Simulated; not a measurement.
`BC([SiH3])[SiH2]Cl` + `N[SiH2]N` → `N[SiH2]N[SiH2]Cl` + `BC[SiH3]`  (ligand exchange at the Si–C bond)

Computed with an electronic-structure code on PBE0-D4/def2-TZVP structures; ΔE is electronic, products minus reactants. CCSD(T)/CBS adds triple-zeta CCSD(T) − MP2 to the extrapolated MP2 energy (def2 sets, frozen cores). This one scheme is used for every species. Functionals use def2-TZVPP. Each species was taken in one conformer, which may not be the lowest.

`BC([SiH3])[SiH2]Cl`:

Z-matrix (Å, degrees):
```
C
Si 1 1.898
Si 1 1.858 2 106.0
B 1 1.536 2 101.4 3 119.8
H 1 1.093 2 108.0 3 -119.2
H 2 1.487 1 109.9 3 -25.1
H 2 1.488 1 111.0 3 -144.9
H 2 1.484 1 108.9 3 95.3
Cl 3 2.061 1 110.0 2 -175.6
H 3 1.484 1 111.5 2 -57.4
H 3 1.480 1 110.1 2 65.5
H 4 1.200 1 119.5 2 -67.7
H 4 1.196 1 121.6 2 109.1
```

`N[SiH2]N`:

```xyz
9

N    -0.627    1.045   -0.802
Si   -0.368   -0.170    0.374
N     1.225   -0.768    0.194
H    -0.044    1.864   -0.853
H    -1.549    1.213   -1.169
H    -1.485   -1.130    0.135
H    -0.423    0.247    1.806
H     1.727   -1.131    0.987
H     1.543   -1.170   -0.672
```

`N[SiH2]N[SiH2]Cl`:

Cartesian coordinates in Å:
```
N -0.370 -1.130 -1.872
Si -1.007 -0.205 -0.584
N 0.001 -0.321 0.818
Si 0.914 0.927 1.539
Cl 2.711 1.267 0.567
H 0.523 -0.919 -2.288
H -0.983 -1.604 -2.513
H -2.365 -0.764 -0.355
H -1.099 1.263 -0.814
H 0.240 -1.261 1.106
H 0.167 2.199 1.470
H 1.268 0.549 2.925
```

`BC[SiH3]`:

Z-matrix (Å, degrees):
```
C
Si 1 1.896
B 1 1.532 2 106.4
H 1 1.094 2 104.2 3 -121.9
H 1 1.094 2 104.4 3 122.1
H 2 1.486 1 111.0 3 -59.0
H 2 1.486 1 110.8 3 62.0
H 2 1.486 1 108.7 3 -178.5
H 3 1.198 1 120.6 2 88.6
H 3 1.198 1 120.7 2 -87.3
```

Problem. Is it downhill or uphill in electronic energy at CCSD(T)/CBS, and by how much? (Estimate.)

Solution. Computed: Downhill: ΔE = -12.4 kcal/mol.

Problem. What do these levels give: PBE-D4, PBE0-D4, ωB97X-V, ωB97M-V, MP2/def2-TZVPP, CCSD/CBS(def2)? (Estimate.)

Solution. The program gave: PBE-D4 -11.3, PBE0-D4 -11.7, ωB97X-V -12.8, ωB97M-V -12.6, MP2/def2-TZVPP -12.4, CCSD/CBS(def2) -13.0 kcal/mol.

Largest T1 diagnostic among the species: 0.011.

In def2-TZVPP, CCSD(T) changes the Hartree–Fock value by +4.0 kcal/mol (the triples alone add +0.6 kcal/mol) and MP2 changes it by +4.3 kcal/mol. The D4 term adds +0.9 kcal/mol with B3LYP and +0.4 kcal/mol with PBE0; it sums over pairs of atoms, weighted by their polarisabilities, and B3LYP, whose exchange is more repulsive, gets the larger term.

B3LYP here is the variant with VWN-RPA as its local correlation; programs differ in this.

Wall times of runs on species here (9 to 13 atoms): PBE-D4/def2-TZVPP single point (4 runs), 2.3 to 4.3 s each on 2 to 4 threads; PBE0-D4/def2-TZVPP single point (4 runs), 2.6 to 6 s each on 2 to 4 threads; wB97X-V/def2-TZVPP single point (4 runs), 7 to 14 s each on 2 to 4 threads; wB97M-V/def2-TZVPP single point (4 runs), 9.1 to 21 s each on 2 to 4 threads; PBE0-D4/def2-TZVP relaxation (4 runs), 17 s to 3 min each on 2 to 4 threads; CCSD(T)/def2-TZVPP single point (4 runs), 3.8 s to 5.3 min each on 2 to 4 threads, plus one NVIDIA H100 GPU for one of the runs. They ran on AMD EPYC 7R13 or Arm Neoverse V1. The hosts and some GPUs were shared, so the times are rough. The program was a development build.
